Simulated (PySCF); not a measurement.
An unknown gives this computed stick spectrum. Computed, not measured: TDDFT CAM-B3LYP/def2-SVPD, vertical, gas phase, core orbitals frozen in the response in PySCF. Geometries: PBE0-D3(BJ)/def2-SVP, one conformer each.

```tsv
state	ν̃ (cm⁻¹)	f	main configurations (H = HOMO, L = LUMO)
S1	52200	0.0003	H→L+4 (65%), H→L+1 (10%), H-1→L+5 (9%)
S2	53660	0.0046	H→L (75%)
S3	54410	0.0015	H-1→L (58%), H-1→L+3 (12%)
S4	54760	0.0012	H-1→L+4 (37%), H→L+5 (31%)
S5	55320	0.0055	H-1→L+5 (44%), H-1→L (20%), H→L+1 (14%)
S6	55920	0.0011	H→L+1 (70%), H→L+4 (17%)
S7	57750	0.0066	H-1→L+1 (92%)
S8	60590	0.0047	H→L+2 (83%), H→L (10%)
S9	61540	0.0004	H-1→L+2 (81%), H-1→L (11%)
S10	67360	0.015	H→L+3 (74%), H→L+5 (14%)
```

Triplets computed (Tamm–Dancoff): 5.39, 5.87, 5.90, 6.51 eV.

**Question.** Which structure fits?
A. `Fc1cncc(F)c1`
B. `C(B(F)F)C#CC`
C. `Fc1ccc(F)nc1`

**Answer.** B. Its S1, at 6.47 eV, is the highest among the candidates; the nearest of the others has S1 at 5.27 eV. S1 is HOMO→LUMO+4 (65%), HOMO→LUMO+1 (10%), HOMO-1→LUMO+5 (9%). Löwdin shares by element: HOMO carbon 88%; LUMO boron 52%, carbon 16% or more, fluorine 6% or more (atoms not listed hold the other 26%). At the same level the other candidates give, for their lowest levels:
- `Fc1ccc(F)nc1`: 5.27 eV (f 0.077); 5.44 eV (f 0.004); 6.27 eV (f 0.000); 6.40 eV (f 0.036); 7.39 eV (f 0.491); T1 4.01 eV; HOMO -8.93, LUMO -0.42 eV
- `Fc1cncc(F)c1`: 5.08 eV (f 0.004); 5.36 eV (f 0.069); 5.88 eV (f 0.000); 6.37 eV (f 0.021); 7.28 eV (f 0.454); T1 4.19 eV; HOMO -9.01, LUMO -0.32 eV

Shape of the structure used: `[CH3:1][C:2]#[C:3][CH2:4][B:5]([F:6])[F:7]`: C3–C4–B5–F6 180°.

Timing: 3 timed runs behind this (TDDFT CAM-B3LYP/def2-SVPD; inputs of 11 to 12 atoms) took 66 s to 3.4 min of wall time each, on one thread of Arm Neoverse V2 (where recorded). Some hosts were shared with other jobs.
